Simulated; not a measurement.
Reaction (ligand exchange at the Si–C bond): `O[SiH](O)/C=C\[SiH2]Cl` + `C=CNC` → `C=CN(C)[SiH2]Cl` + `C=C[SiH](O)O`

Gas-phase electronic energies from the program, PBE0-D4/def2-TZVP geometries. CBS: MP2 limit from def2 TZ/QZ plus the TZ coupled-cluster correction, frozen cores. Each species was taken in one conformer, which may not be the lowest.

`O[SiH](O)/C=C\[SiH2]Cl`:

```xyz
14

O    -2.388    1.189    1.209
Si   -0.774    0.964    1.037
O    -0.192    1.466   -0.423
C    -0.300   -0.823    1.028
C     0.471   -1.380    0.087
Si    1.291   -0.571   -1.395
Cl    2.470   -2.091   -2.187
H    -2.972    0.692    0.633
H    -0.189    1.759    2.140
H    -0.032    2.397   -0.580
H    -0.675   -1.463    1.827
H     0.685   -2.447    0.163
H     0.364   -0.203   -2.485
H     2.241    0.509   -1.056
```

`C=CNC`:

Cartesian coordinates in Å:
```
C -0.573 1.896 -0.238
C -0.012 0.703 -0.442
N 0.365 -0.208 0.517
C 0.372 -1.612 0.191
H -0.840 2.245 0.754
H -0.753 2.562 -1.070
H 0.234 0.387 -1.453
H 0.029 0.004 1.444
H -0.632 -2.042 0.060
H 0.925 -1.765 -0.738
H 0.886 -2.170 0.975
```

`C=CN(C)[SiH2]Cl`:

Cartesian coordinates in Å:
```
C 2.183 0.069 -0.161
C 1.024 0.589 0.245
N -0.220 -0.016 0.183
C -0.286 -1.341 -0.393
Si -1.659 0.866 0.491
Cl -2.494 1.682 -1.209
H 2.265 -0.908 -0.617
H 3.093 0.639 -0.034
H 1.007 1.581 0.689
H -1.310 -1.715 -0.349
H 0.036 -1.340 -1.440
H 0.356 -2.031 0.164
H -2.673 -0.061 1.035
H -1.322 1.986 1.394
```

`C=C[SiH](O)O`:

Cartesian coordinates in Å:
```
C -1.349 -1.283 0.260
C -0.916 -0.072 0.601
Si 0.456 0.803 -0.278
O 0.975 -0.262 -1.419
O 1.645 1.265 0.759
H -2.152 -1.783 0.795
H -0.913 -1.822 -0.576
H -1.391 0.427 1.446
H 0.038 2.082 -0.900
H 1.627 0.051 -2.048
H 1.980 0.595 1.359
```

```tsv
species	CCSD(T)/CBS(def2) energy (Eh)
`O[SiH](O)/C=C\[SiH2]Cl`	-1268.74708
`C=CNC`	-173.03872
`C=CN(C)[SiH2]Cl`	-922.58153
`C=C[SiH](O)O`	-519.23191
```

Problem. Work out ΔE.

Solution. ΔE = (-922.58153) + (-519.23191) − (-1268.74708) − (-173.03872) = -0.02764 Eh = -17.3 kcal/mol.

Largest T1 diagnostic among the species: 0.012.

From PBE to PBE0 (25 % exact exchange), in def2-TZVPP and without D4, ΔE moves by −0.8 kcal/mol.

Wall-clock times of runs on species here (11 to 14 atoms): PBE0-D4/def2-TZVPP single point (4 runs), 2.5 to 9 s each on 2 to 4 threads, plus one NVIDIA H100 GPU for one of the runs; PBE0-D4/def2-TZVP relaxation (4 runs), 14 to 45 s each on 2 to 4 threads, plus one NVIDIA H100 GPU for 2 of the runs; CCSD(T)/def2-TZVPP single point (4 runs), 9.5 s to 2.3 min each on 2 to 4 threads, plus one NVIDIA H100 GPU for 2 of the runs; PBE0-D4/def2-TZVP vibrational analysis (3 runs), 2 to 2.2 min each on 2 to 4 threads, plus one NVIDIA H100 GPU for one of the runs. They ran on AMD EPYC 7R13 or Arm Neoverse V2 (where recorded). Some hosts and some GPUs were shared with other jobs. The program was a development build.
